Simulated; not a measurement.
The same group exchange along the group B, Al, Ga, In.

Gas-phase electronic energies from the program, PBE0-D4/def2-TZVP geometries. CCSD(T)/CBS is the MP2 limit (def2-TZVPP, def2-QZVPP) plus CCSD(T) − MP2 in def2-TZVPP, frozen cores. This one scheme is used for every species. DFT in def2-TZVPP. def2 core potentials past Kr. For Ga, In, Se outer-core shells are correlated without core-valence functions, which leaves a few kJ/mol of doubt a bond. Scalar relativity is left out up to krypton. One conformer a species, not always the lowest.

| reaction | ωB97M-V (kcal/mol) | HF/CBS(def2) (kcal/mol) | CCSD(T)/CBS(def2) (kcal/mol) |
| --- | --- | --- | --- |
| `FB[SeH]` + `C=C(F)[SiH3]` → `C=C(F)[SiH2][SeH]` + `BF` | 2.6 | 1.4 | 2.3 |
| `[F][AlH][SeH]` + `C=C(F)[SiH3]` → `C=C(F)[SiH2][SeH]` + `[F][AlH2]` | 14.4 | 16.0 | 14.7 |
| `[F][GaH][SeH]` + `C=C(F)[SiH3]` → `C=C(F)[SiH2][SeH]` + `[F][GaH2]` | 10.3 | 12.6 | 11.1 |
| `[F][InH][SeH]` + `C=C(F)[SiH3]` → `C=C(F)[SiH2][SeH]` + `[F][InH2]` | 11.2 | 14.2 | 12.5 |

Largest T1 diagnostic: 0.016, for `[F][InH2]`.

Wall-clock times of runs on species here: PBE0-D4/def2-TZVP vibrational analysis (9 runs), 2.1 s to 1.9 min each. They ran on 2 to 4 threads of AMD EPYC 7R13 or Arm Neoverse V2 (where recorded). Some shared hosts; development build.
